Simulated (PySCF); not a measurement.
Work out the structure from these simulated measurements.

Formula: C4H2F3OP.

| Quantity | Value |
| --- | --- |
| Triplet | lowest triplet excitation (Tamm–Dancoff): 3.29 eV [TDA CAM-B3LYP/def2-SVPD] |
| 1H NMR | chemical shifts (computed TMS as zero) by class: 8.93 (1 H), 8.66 (1 H) ppm [GIAO PBE0/pcSseg-1] |
| 13C NMR | chemical shifts (computed TMS as zero) by class: 189.3 (1 C), 156.3 (1 C), 144.3 (1 C), 133.5 (1 C) ppm [GIAO PBE0/pcSseg-1] |
| NMR, other nuclei | isotropic shieldings of nuclei other than C and H, by class: -24 (1 O), 238 (3 F), 188 (1 P) ppm [GIAO PBE0/pcSseg-1] |
| Rotational structure | rotational constants A, B, C: 2.723, 1.056, 0.877 GHz [GFN2-xTB] |
| UV, first state | lowest singlet excitation: 5.55 eV (223 nm, f = 0.085) [TDDFT CAM-B3LYP/def2-SVPD] |
| UV, strongest line | among the 8 lowest singlet transitions: S5 at 6.73 eV (184 nm, f = 0.194) [TDDFT CAM-B3LYP/def2-SVPD] |
| Dipole | 2.78 D [CAM-B3LYP/def2-SVPD] |

Gas-phase values; electronic properties from PySCF, density fitting. Levels stand in brackets. Geometry: GFN2-xTB; no solvent, vibrations or thermal averaging. Each NMR value is the plain mean over a class of atoms that symmetry, rotation or inversion makes alike.

**Question.** Give a SMILES that accounts for the data.

**Answer.** Numbering: `[F:1][C:2]([F:3])([F:4])[c:5]1[cH:6][o:7][cH:8][p:9]1`. 4 carbons fall into 4 classes; from least to most shielded: aromatic CH next to a ring oxygen [C8] (189.3 ppm), aromatic CH next to a ring oxygen [C6] (156.3 ppm), substituted aromatic carbon [C5] (144.3 ppm), CF3 carbon [C2] (133.5 ppm). Hydrogen classes from least to most shielded: 1 H on an aromatic CH next to a ring oxygen, C8 (8.93 ppm), 1 H on an aromatic CH next to a ring oxygen, C6 (8.66 ppm). The other shieldings belong to: -24 ppm, furan-type oxygen [O7]; 238 ppm, fluorine of a CF3 group [F1/F3/F4]; 188 ppm, phosphorus bonded to 2 C [P9]. S1 is mainly HOMO→LUMO (weight 0.93); the largest Löwdin shares of the orbital it empties are 0.35 on an aromatic CH next to a ring oxygen, 0.27 on the phosphorus bonded to 2 C, 0.16 on an aromatic CH next to a ring oxygen and 0.09 on the furan-type oxygen, of the orbital it fills 0.36 on the phosphorus bonded to 2 C, 0.30 on an aromatic CH next to a ring oxygen, 0.15 on the furan-type oxygen and 0.08 on the substituted aromatic carbon. The optimised geometry has point group Cs and is an asymmetric top. Structure: `FC(F)(c1pcoc1)F`. Computed isomers that give other values at the same levels: `FC(F)(F)c1cpco1` (13C chemical shifts (computed TMS as zero) by class: 193.0 (1 C), 156.6 (1 C), 135.8 (1 C), 128.5 (1 C) ppm); `FC(F)(F)c1occp1` (13C chemical shifts (computed TMS as zero) by class: 190.4 (1 C), 157.8 (1 C), 133.4 (1 C), 130.1 (1 C) ppm). The assignments are read from this structure; whether some other isomer fits the data as well wasn't checked.

The values belong to the conformer `[F:1][C:2]([F:3])([F:4])[c:5]1[cH:6][o:7][cH:8][p:9]1`: F1–C2–C5–C6 -59°.

Wall time of the runs with 11 atoms in the input: PBE0/pcSseg-1 NMR shielding (3 runs), 23 to 52 s each; TDDFT CAM-B3LYP/def2-SVPD, 41 s. They ran on one thread of Arm Neoverse V1 (where recorded). This isn't a like-for-like benchmark. Some hosts were shared, so the times are rough.
